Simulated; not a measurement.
The numbers below are computed, except where a source is named.
The mean radii <r> (bohr) of the occupied orbitals of an atom or ion are listed with their occupations. Code: a radial shooting solver on a logarithmic mesh with Libxc functionals. Model: scalar-relativistic Kohn-Sham, BLYP, spin-polarised, spherical densities, finite nucleus; Fermi nuclear charge, rms radius of each element as measured or else 0.836 A^(1/3) + 0.57 fm.

orbital  occ.      <r>
1s down     1  0.01240
1s up       1  0.01240
2s up       1  0.05199
2s down     1  0.05199
2p up       3  0.04935
2p down     3  0.04935
3s up       1   0.1343
3s down     1   0.1343
3p up       3   0.1400
3p down     3   0.1400
3d up       5   0.1278
3d down     5   0.1278
4s up       1   0.2889
4s down     1   0.2889
4p up       3   0.3140
4p down     3   0.3140
4d up       5   0.3247
4d down     5   0.3246
4f up       7   0.3155
4f down     7   0.3154
5s up       1   0.5887
5s down     1   0.5873
5p up       3   0.6646
5p down     3   0.6629
5d up       5   0.7636
5d down     5   0.7623
6s up       1    1.230
6s down     1    1.240
6p up       3    1.465
6p down     3    1.483
5f up       6    1.009

Name the element and its charge. Open shells, if any, are filled with parallel spins first.

Answer. Z = 98, californium, charge +6: Cf6+ in [Rn] 5f6. The 1s radius gives Z: for a bare nucleus <r> = (2 gamma + 1)/(2Z) with gamma = sqrt(1 - (Z/c)^2), 0.01223 bohr for Z = 98, and screening makes it slightly larger (0.01240 here). The occupations add up to 92, and the charge is Z minus that.

The run behind this took 0.24 s on one thread (processor not recorded).
